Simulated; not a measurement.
**MP2, SCS-MP2 and SOS-MP2 from spin components**

System: CBClFNO (SMILES O=C=NB(F)Cl), singlet, at a GFN2-xTB geometry. Level: MP2/def2-SVPD. Sums are taken with unrounded values, so a last digit can differ.

Input for the program:
Input:
```yaml
crystal:
  periodic: [false, false, false]
  atoms:
    - {symbol: B, position_ang: [-0.38835308, 0.59816295, -0.24821980]}
    - {symbol: Cl, position_ang: [-1.81628338, -0.34509551, -0.23432524]}
    - {symbol: F, position_ang: [-0.45166976, 1.85846577, -0.63152154]}
    - {symbol: N, position_ang: [0.85450332, 0.08571993, 0.13283794]}
    - {symbol: C, position_ang: [1.70839338, -0.65828772, 0.51019821]}
    - {symbol: O, position_ang: [2.58146589, -1.31258702, 0.86465838]}
basis:
  gaussian:
    orbitals: def2-SVPD
magnetization: {spin_polarized: false}
correlation: {method: mp2}
```

It gave an SCF energy of -750.610233 Eh, a same-spin correlation energy of -0.248018 Eh and an opposite-spin one of -0.636992 Eh.

Problem. Work out the MP2, SCS-MP2 (6/5 and 1/3) and SOS-MP2 (1.3 and 0) correlation and total energies.

Solution. MP2: -0.636992 + (-0.248018) = -0.885010 Eh, total -751.495243 Eh, as the program printed. SCS-MP2: 1.2 × (-0.636992) + (-0.248018)/3 = -0.847063 Eh, total -751.457296 Eh. SOS-MP2: 1.3 × (-0.636992) = -0.828089 Eh, total -751.438322 Eh. Opposite spins carry 72 % of the MP2 correlation; same-spin pairs are already kept apart by exchange.
